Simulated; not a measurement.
Neutral hassium inside a hard spherical wall (all orbitals vanish at R), configuration held at [Rn] 5f14 6d6 7s2 and not refilled when levels cross. Method: scalar-relativistic Kohn-Sham, LDA (Slater exchange, Perdew-Wang correlation), spin-polarised, spherical densities, finite nucleus; open shells are filled with parallel spins first (spin-orbit coupling, left out, can overturn this in heavy ions); Fermi nuclear charge, rms radius 5.97 fm (estimated from 0.836 A^(1/3) + 0.57 fm); computed with a radial shooting solver on a logarithmic mesh with Libxc functionals. Eigenvalues in eV for spin up, with the zero of energy where the potential of the charges vanishes at infinity; a dash marks a level that is unbound or too diffuse for the functional's potential to be trusted. A positive occupied level is held by the wall or, in an anion where self-interaction has pushed it up, behind a barrier. The pressure on the wall is -dE/dV.

| R (bohr) | E (hartree) | kinetic (hartree) | e(6p) | e(5f) | e(7s) | e(6d) | e(7p, empty) | e(7d, empty) | pressure (GPa) |
|---|---|---|---|---|---|---|---|---|---|
| free | -42505.1633 | 54565.062 | -47.994 | -43.096 | -8.490 | -6.106 | -1.398 | - | 0 |
| 20 | -42505.1633 | 54565.062 | -47.994 | -43.096 | -8.490 | -6.106 | -1.398 | 0.926 | < 0.0001 |
| 15 | -42505.1633 | 54565.062 | -47.994 | -43.096 | -8.490 | -6.106 | -1.395 | 1.438 | < 0.0001 |
| 10 | -42505.1632 | 54565.064 | -47.983 | -43.085 | -8.482 | -6.097 | -1.300 | 2.933 | 0.00379 |
| 8 | -42505.1615 | 54565.083 | -47.885 | -42.985 | -8.405 | -6.009 | -0.963 | 4.811 | 0.0954 |
| 7 | -42505.1558 | 54565.135 | -47.666 | -42.759 | -8.228 | -5.816 | -0.442 | 6.734 | 0.503 |
| 6 | -42505.1326 | 54565.313 | -47.050 | -42.114 | -7.698 | -5.271 | 0.798 | 10.259 | 2.81 |
| 3 | -42502.2971 | 54578.443 | -29.843 | -22.596 | 18.942 | 13.725 | 44.692 | 82.021 | 1320 |
| 2.5 | -42497.7411 | 54597.753 | -16.129 | -7.173 | 50.403 | 32.122 | 90.023 | 141.97 | 5670 |
| 2 | -42482.4908 | 54658.947 | 17.651 | 26.030 | 135.21 | 78.713 | 200.87 | 276.75 | 32400 |

Time and hardware: 10 timed runs behind this took 0.36 to 0.4 s of wall time each (median 0.38 s), on one thread (processor not recorded).
